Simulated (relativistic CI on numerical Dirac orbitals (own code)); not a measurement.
# What each ingredient does to the levels of Cm LXXXVIII

Base calculation: Dirac-Coulomb-Breit CI, orbitals from a KLI potential per configuration, model QED, unscaled Slater integrals.

CI space (outside the closed core 1s2): 2s2 2p5, 2s 2p6, 2s2 2p4 3s, 2s2 2p4 3p, 2p6 3s, 2s2 2p4 3d, 2p6 3p, 2p6 3d, 2s 2p5 3s, 2s 2p5 3p, 2s 2p5 3d, 2s2 2p4 4s, 2s2 2p4 4p, 2s2 2p4 4d, 2s2 2p4 4f, 2s2 2p3 3s2. Levels of other configurations are missing.

Variants: (1) valence Slater integrals scaled by 0.9; (2) only the first 3 configurations. Shifts of the energy above 2s2 2p5 2P°_3/2, in eV, for the lowest level and the first level of each name with at least 55 % of one term (blank where a level changes its place among those of its configuration and J or its character, or is not in the variant):

```
             Level     Base  Δ(1)  Δ(2)
   2s2 2p5 2P°_3/2      0.0   0.0   0.0
   2s2 2p5 2P°_1/2   4844.4  +0.3  -1.1
     2s 2p6 2S_1/2   5583.3  +0.3  +0.2
 2s2 2p4 3s 4P_5/2  14136.4  +1.5  -1.4
 2s2 2p4 3s 2P_3/2  14152.7   0.0  -1.3
 2s2 2p4 3s 2S_1/2  14234.5  -6.0  +0.3
2s2 2p4 3p 2P°_1/2  14440.4  -4.5      
2s2 2p4 3p 4D°_7/2  15730.5  +1.7      
 2s2 2p4 3d 2D_3/2  16029.3  -5.8      
 2s2 2p4 3d 4F_9/2  16227.3  +2.1      
 2s2 2p4 3d 2P_1/2  16248.3  +0.6      
 2s2 2p4 3s 4P_3/2  19009.3  +3.4  -0.7
 2s2 2p4 3s 2P_1/2  19023.2  +1.9  -1.0
 2s2 2p4 3s 2D_5/2  19026.6  -0.4  -1.1
```

At this charge energies of transitions that change n are usually good to better than 1 %, and those within a shell (Δn = 0) to a few per cent.

Ionisation energy from the two ground configurations alone: base 28175.8 eV. The NIST ASD value (theoretical) is 28180 eV.

LS names give the leading component of a level, which can be under half, so a name can repeat, a term be missing and a line seem to break the LS rules.

Run times: 3 timed runs behind this took 0.14 to 1.2 s of wall time each, on one thread (processor not recorded).
